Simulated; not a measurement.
The numbers below are computed, except where a source is named.
Cf2+, 96 electrons, occupied as [Rn] 5f7 6d2 7p1 (not the ground configuration). Level of theory: Dirac Kohn-Sham, PBE, spin-unpolarised, spherical densities, finite nucleus; open shells fill j = l - 1/2 first; Fermi nuclear charge, rms radius 5.84 fm (estimated from 0.836 A^(1/3) + 0.57 fm) (a radial shooting solver on a logarithmic mesh with Libxc functionals).

Unscreened Slater integrals over Kohn-Sham orbitals (cm^-1). Large and small components are both included. Empty in this configuration: 6d5/2.

F0(7p1/2,7p1/2): 55673
F0(7p1/2,6d3/2): 64853
G1(7p1/2,6d3/2): 18717
F0(7p1/2,5f7/2): 70978
G4(7p1/2,5f7/2): 3239.7
F0(7p1/2,5f5/2): 71107
G2(7p1/2,5f5/2): 3451.2
F0(7p1/2,6d5/2): 64208
G3(7p1/2,6d5/2): 15286
F0(6d3/2,6d3/2): 88904
F2(6d3/2,6d3/2): 47458
F0(6d3/2,5f7/2): 109290
F2(6d3/2,5f7/2): 36603
G3(6d3/2,5f7/2): 15005
G5(6d3/2,5f7/2): 11494
F0(6d3/2,5f5/2): 109670
F2(6d3/2,5f5/2): 35886
G1(6d3/2,5f5/2): 17874
G3(6d3/2,5f5/2): 14172
F0(6d3/2,6d5/2): 86805
F2(6d3/2,6d5/2): 46251
G2(6d3/2,6d5/2): 46124
G4(6d3/2,6d5/2): 30852
F0(5f7/2,5f7/2): 184090
F2(5f7/2,5f7/2): 92224
F4(5f7/2,5f7/2): 60503
F6(5f7/2,5f7/2): 44529
F0(5f7/2,5f5/2): 186230
F2(5f7/2,5f5/2): 93317
F4(5f7/2,5f5/2): 61244
G2(5f7/2,5f5/2): 93171
G4(5f7/2,5f5/2): 61165
G6(5f7/2,5f5/2): 45030
F0(5f7/2,6d5/2): 105000
F2(5f7/2,6d5/2): 33579
F4(5f7/2,6d5/2): 17502
G1(5f7/2,6d5/2): 16283
G3(5f7/2,6d5/2): 12992
G5(5f7/2,6d5/2): 10020
F0(5f5/2,5f5/2): 188450
F2(5f5/2,5f5/2): 94513
F4(5f5/2,5f5/2): 62070
F0(5f5/2,6d5/2): 105340
F2(5f5/2,6d5/2): 32883
F4(5f5/2,6d5/2): 16931
G1(5f5/2,6d5/2): 15074
G3(5f5/2,6d5/2): 12238
G5(5f5/2,6d5/2): 9493.1
F0(6d5/2,6d5/2): 84879
F2(6d5/2,6d5/2): 45310
F4(6d5/2,6d5/2): 30289

The calculation behind this took 0.2 s on one thread (processor not recorded).
